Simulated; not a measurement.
Results of a calculation; reference values are marked as such.
Og, 118 electrons, occupied as [Rn] 5f14 6d10 7p6 7d2 (a chosen configuration; the ground configuration is not known). Code: a radial shooting solver on a logarithmic mesh with Libxc functionals. Model: scalar-relativistic Kohn-Sham, LDA (Slater exchange, VWN5 correlation), spin-polarised, spherical densities, point nucleus; open shells are filled with parallel spins first (spin-orbit coupling, left out, can overturn this in heavy ions). Some entries of the table are withheld. Estimate them.

orbital,occ.,eigenvalue (Ry),<r^2> (bohr^2)
1s down,1,-16603.00,0.0001119
1s up,1,-16603.00,0.0001119
2s up,1,-3483.257,0.001622
2s down,1,-3483.257,0.001622
2p up,3,-2464.092,0.001859
2p down,3,-2464.092,0.001859
3s up,1,-945.9650,0.01077
3s down,1,-945.9648,0.01077
3p up,3,-677.0858,0.01391
3p down,3,-677.0856,0.01391
3d up,5,-540.0518,0.01203
3d down,5,-540.0515,0.01203
4s up,1,-279.2094,0.04816
4s down,1,-279.2091,0.04816
4p up,3,-192.8211,0.06475
4p down,3,-192.8208,0.06475
4d up,5,-140.8679,0.07009
4d down,5,-140.8675,0.07009
4f up,7,-94.82495,0.06247
4f down,7,-94.82463,0.06247
5s up,1,-78.07942,0.1820
5s down,1,-78.07881,0.1820
5p up,3,-48.93837,0.2565
5p down,3,-48.93778,0.2565
5d up,5,-29.58475,0.3243
5d down,5,-29.58413,0.3243
6s up,1,-17.51856,0.7023
6s down,1,-17.51702,0.7022
5f up,7,-12.20860,0.4305
5f down,7,-12.20776,0.4305
6p up,3,-9.05558,1.109
6p down,3,-9.05351,1.109
6d up,5,-3.42928,1.852
6d down,5,-3.42695,1.850
7s up,0,-2.78602,3.291
7s down,0,-2.78062,3.276
7p up,3,(1),6.700
7p down,3,(2),6.561
7d up,2,-0.10564,29.23
7d down,0,-0.06062,35.42

Answer. 
(1) 7p up eigenvalue (Ry): -1.00894
(2) 7p down eigenvalue (Ry): -0.98604

The calculation behind this took 0.46 s of wall time on one thread of AMD EPYC 7R43. The host was shared with other jobs.
